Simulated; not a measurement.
Exchange energies: the exact (Fock) value of the Kohn-Sham orbitals and density-functional approximations, in hartree. Species: Og [Rn] 5f14 6d10 7s2 7p6; Tc [Kr] 4d5 5s2; Nb40+ 1s1. Method: non-relativistic Kohn-Sham, exchange-only PBE, spin-polarised, spherical densities, point nucleus; computed with a radial shooting solver on a logarithmic mesh with Libxc functionals. Every spin shell is full or empty, so the densities are truly spherical. Functionals are evaluated on that one density, not self-consistently.

| functional | Og | Tc | Nb40+ |
|---|---|---|---|
| exact | -645.688 | -124.246 | -12.8061 |
| LDA | -624.89 | -117.85 | -10.985 |
| PBE | -643.38 | -123.75 | -12.539 |
| PBEsol | -635.56 | -121.31 | -11.996 |
| RPBE | -643.92 | -124.02 | -12.754 |
| OPTX | -660.46 | -125.59 | -12.729 |
| B86b | -645.26 | -124.31 | -12.660 |
| EV93 | -641.59 | -124.05 | -13.280 |
| revTPSS | -639.88 | -123.18 | -12.807 |
| TASK | -635.32 | -121.34 | -12.807 |

Timing: 3 timed runs behind this took 0.03 to 0.25 s of wall time each, on one thread (processor not recorded).
